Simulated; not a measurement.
Reactions of CH₄BFO₂ (`OB(O)CF`).

Program: an electronic-structure code. Geometries: PBE0-D4/def2-TZVP. ΔE: electronic, gas phase. CBS: MP2 limit from def2 TZ/QZ plus the TZ coupled-cluster correction, frozen cores. This one scheme is used for every species. Functionals use def2-TZVPP. Elements past krypton have def2 core potentials. For Br, Sn, Te outer-core shells are correlated without core-valence functions, which leaves a few kJ/mol of doubt a bond. Scalar relativity is left out up to krypton. Each species was taken in one conformer, which may not be the lowest.

```csv
reaction,CCSD(T)/CBS(def2) (eV)
`OB(O)CF` + `CCS` → `CCSB(O)O` + `CF`,?
`OB(O)CF` + `[CH3][SnH]([F])[Br]` → `OB(F)CF` + `[CH3][SnH]([OH])[Br]`,-0.04
`OB(O)CF` + `CC(C)[TeH]` → `CC(C)[Te]B(O)O` + `CF`,-0.63
`OB(O)CF` + H₂ → `OBO` + `CF`,-0.42
`OB(O)CF` + `CBS` → `CBSCF` + `OBO`,0.22
`OB(O)CF` + `COCC=N` → `OBCF` + `COCC(=N)O`,1.20
`OB(O)CF` + `CS[Si](F)(F)F` → `CSB(O)CF` + `O[Si](F)(F)F`,-0.07
`OB(O)CF` + H₂ → `CB(O)O` + H–F,?
`OB(O)CF` + H₂O → `OB(O)O` + `CF`,?
`OB(O)CF` + `[SiH]Cl` → `OB(Cl)CF` + `O[SiH]`,0.35
```

Fill in the missing values. (Estimate.)

The calculation gave: `OB(O)CF` + `CCS` → `CCSB(O)O` + `CF`: -0.84 eV; `OB(O)CF` + H₂ → `CB(O)O` + H–F: -1.38 eV; `OB(O)CF` + H₂O → `OB(O)O` + `CF`: -1.44 eV.

Largest T1 diagnostic: 0.016, for `O[SiH]`.

Wall times of runs on species here: PBE0-D4/def2-TZVP vibrational analysis (20 runs), 0.15 s to 4 min each. They ran on 2 to 4 threads of various AMD EPYC, Arm Neoverse and Intel Xeon processors (where recorded), plus one NVIDIA H100 GPU for one of the runs. Some shared hosts and GPUs; development build.
